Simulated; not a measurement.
Fm6+, configuration [Rn] 5f7 6d1 (not the ground configuration).

All-electron calculation, scalar-relativistic Kohn-Sham, LDA (Slater exchange, Perdew-Wang correlation), spin-polarised, spherical densities, point nucleus; open shells are filled with parallel spins first (spin-orbit coupling, left out, can overturn this in heavy ions). Program: a radial shooting solver on a logarithmic mesh with Libxc functionals.

Energy parts (hartree):
part                       energy
total                 -34707.6779
kinetic                42645.1308
electron-nucleus      -89248.9120
Hartree                12426.7728
exchange-correlation    -530.6695

Orbitals (lengths in bohr, moments of r in powers of bohr):
orbital,occ.,eigenvalue (hartree),<r>
1s up,1,-5254.640,0.01197
1s down,1,-5254.640,0.01197
2s up,1,-1018.239,0.05023
2s down,1,-1018.235,0.05023
2p up,3,-817.1920,0.04813
2p down,3,-817.1878,0.04813
3s up,1,-266.4210,0.1300
3s down,1,-266.3757,0.1300
3p up,3,-211.7525,0.1364
3p down,3,-211.7047,0.1364
3d up,5,-170.7486,0.1247
3d down,5,-170.7089,0.1247
4s up,1,-73.65533,0.2791
4s down,1,-73.62127,0.2791
4p up,3,-55.88187,0.3049
4p down,3,-55.85004,0.3049
4d up,5,-40.27551,0.3150
4d down,5,-40.24023,0.3149
4f up,7,-24.49421,0.3046
4f down,7,-24.44600,0.3044
5s up,1,-19.73116,0.5648
5s down,1,-19.59134,0.5635
5p up,3,-13.99734,0.6400
5p down,3,-13.82840,0.6385
5d up,5,-8.59441,0.7319
5d down,5,-8.40780,0.7309
5f up,7,-3.54590,0.9439
5f down,0,-3.36187,0.9521
6s up,1,-5.38307,1.172
6s down,1,-5.22635,1.181
6p up,3,-3.82473,1.402
6p down,3,-3.70190,1.417
6d up,1,-2.39149,1.798
6d down,0,-2.30859,1.829

The highest occupied level is 6d up at -65.076 eV. The configuration is held as typed, so some empty levels lie below it. Summed over all electrons, <r^2> = 40.58 bohr^2, which gives a Langevin (diamagnetic) susceptibility term of -32.1 x 10^-6 cm^3/mol.

Run on one thread of a shared host, so times are rough (Arm Neoverse N1): 0.48 s of CPU time, 0.48 s wall, 15 iterations on 2476 mesh points.
